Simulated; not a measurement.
Correlation energies from several functionals, in hartree. Species: Rf3+ [Rn] 5f14 7s1; H 1s1; Ra [Rn] 7s2; Yb [Xe] 4f14 6s2. Method: non-relativistic Kohn-Sham, PBE, spin-polarised, spherical densities, point nucleus; computed with a radial shooting solver on a logarithmic mesh with Libxc functionals. Every spin shell is full or empty, so the densities are truly spherical. Functionals are evaluated on that one density, not self-consistently.

functional,Rf3+,H,Ra,Yb
PW92,-11.073,-0.021956,-9.1827,-7.1096
PZ,-11.088,-0.022096,-9.1939,-7.1132
Chachiyo,-10.965,-0.021983,-9.0854,-7.0276
PBE,-6.6661,-0.0057073,-5.4274,-4.1272
PBEsol,-7.4154,-0.0076592,-6.0715,-4.6353
P86,-7.4560,-0.0023858,-6.1086,-4.6532
AM05,-10.497,-0.019181,-8.6623,-6.6764
TPSS,-6.6610,0,-5.4257,-4.1278
revTPSS,-6.7051,0,-5.4736,-4.1678
SCAN,-6.7328,0,-5.4679,-4.1972
Tao-Mo,-6.5494,0,-5.3085,-4.0284

Timing: 4 timed runs behind this needed 0.1 to 0.51 s of wall time each, on one thread (processor not recorded).
